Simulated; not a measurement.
Input (CCSD(T)/def2-QZVPPD):
A basis named .json is the Basis Set Exchange file of that set.

Input:
```yaml
crystal:
  periodic: [false, false, false]
  atoms:
    - {symbol: P, position_ang: [0.96137432, -0.43871587, 0.42963620]}
    - {symbol: P, position_ang: [-0.88563636, 0.31940383, -0.46907882]}
    - {symbol: H, position_ang: [1.69503628, 0.70692991, 0.00998309]}
    - {symbol: H, position_ang: [-1.04420076, 1.52255596, 0.26567279]}
    - {symbol: H, position_ang: [-1.78690483, -0.43980534, 0.31598352]}
basis:
  gaussian:
    orbitals: def2-QZVPPD.json
total_charge: -1
magnetization: {spin_polarized: false}
correlation: {method: ccsd_t, electrons: outside_noble_gas}
```

End of the output:

```
integrals: 1.61 GiB planned
1477 factors; integrals over basis functions are off by at most 8.0e-4 eV
mean field: 0.99 GiB planned
mean field evaluation 1: about -18590.5930 eV, gradient 1.7e1 eV
mean field evaluation 2: about -18590.6640 eV, gradient 1.7e1 eV
mean field evaluation 4: about -18592.0552 eV, gradient 2.3e0 eV
mean field evaluation 8: about -18592.1026 eV, gradient 1.9e-1 eV
mean field evaluation 16: about -18592.1032 eV, gradient 2.2e-6 eV
mean field -18592.10316782 eV, -683.2471892373 hartree, gradient 2.2e-6 eV, S^2 0.000000; 0 other end points of the search recorded, 0 dependent functions left out
10 core orbitals not correlated
reference -18592.10316782 eV, -683.2471892373 hartree; 7, 7 occupied and 234, 234 virtual orbitals, 1477 factors
second order -9.62617904 eV of doubles, -0.00000000 eV of singles
coupled cluster: 1.85 GiB planned
cycle   1  -10.18927181 eV  change   -5.6e-1 eV  update   8.0e-2
cycle   2  -10.49692542 eV  change   -3.1e-1 eV  update   2.6e-2
cycle   3  -10.54241169 eV  change   -4.5e-2 eV  update   1.1e-2
cycle   4  -10.53871728 eV  change    3.7e-3 eV  update   3.7e-3
cycle   5  -10.53711278 eV  change    1.6e-3 eV  update   1.7e-3
cycle   6  -10.53689297 eV  change    2.2e-4 eV  update   7.7e-4
cycle   7  -10.53680684 eV  change    8.6e-5 eV  update   4.0e-4
cycle   8  -10.53690093 eV  change   -9.4e-5 eV  update   2.0e-4
cycle   9  -10.53694756 eV  change   -4.7e-5 eV  update   8.4e-5
cycle  10  -10.53691044 eV  change    3.7e-5 eV  update   3.8e-5
cycle  11  -10.53691679 eV  change   -6.4e-6 eV  update   1.7e-5
perturbative correction -0.55053264 eV, -0.0202317012 hartree
Total energy: -18603.19061725 eV, -683.6546454886 hartree
```

This state (charge -1, singlet) is run at the relaxed geometry of the species with charge 0 and multiplicity 2.
